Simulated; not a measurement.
`O[SiH](S)CCl` + NH₃ → `N[SiH](S)CCl` + H₂O  (ligand exchange at the Si–O bond)

Gas-phase electronic energies from the program, PBE0-D4/def2-TZVP geometries. CCSD(T)/CBS is the MP2 limit (def2-TZVPP, def2-QZVPP) plus CCSD(T) − MP2 in def2-TZVPP, frozen cores. This one scheme is used for every species. DFT in def2-TZVPP. B3LYP here is the variant with VWN-RPA as its local correlation; programs differ in this. One conformer a species, not always the lowest.

(1) Is it downhill or uphill in electronic energy at CCSD(T)/CBS, and by how much? (An estimate is asked.)

(2) What do these levels give: PBE0-D4, B3LYP-D4, ωB97X-V, ωB97M-V, B3LYP, HF/def2-TZVPP, SCS-MP2/def2-TZVPP, CCSD/def2-TZVPP, CCSD(T)/def2-TZVPP, HF/CBS(def2), MP2/CBS(def2), CCSD/CBS(def2)? (Estimate.)

Largest T1 diagnostic among the species: 0.011.

Answers

(1) The calculation gave: Uphill: ΔE = +38.7 kJ/mol.

(2) The program gave: PBE0-D4 37.7, B3LYP-D4 41.4, ωB97X-V 41.8, ωB97M-V 41.3, B3LYP 45.3, HF/def2-TZVPP 49.0, SCS-MP2/def2-TZVPP 42.3, CCSD/def2-TZVPP 42.0, CCSD(T)/def2-TZVPP 41.0, HF/CBS(def2) 49.1, MP2/CBS(def2) 37.3, CCSD/CBS(def2) 39.7 kJ/mol.

In def2-TZVPP, CCSD(T) changes the Hartree–Fock value by −8.0 kJ/mol (the triples alone add −1.0 kJ/mol) and MP2 changes it by −9.4 kJ/mol. The D4 term adds −4.0 kJ/mol with B3LYP and −2.3 kJ/mol with PBE0; it sums over pairs of atoms, weighted by their polarisabilities, and B3LYP, whose exchange is more repulsive, gets the larger term.

Wall times of runs on species here (3 to 11 atoms): B97M-V/def2-TZVPP single point (3 runs), 0.55 to 6 s each; wB97X-V/def2-TZVPP single point (4 runs), 0.5 to 9.5 s each; PBE0-D4/def2-TZVP vibrational analysis (3 runs), 0.8 s to 3 min each; CCSD(T)/def2-TZVPP single point (4 runs), 0.3 s to 3 min each. They ran on 2 to 4 threads of various AMD EPYC and Arm Neoverse processors (where recorded). Some hosts were shared with other jobs. The program was a development build.
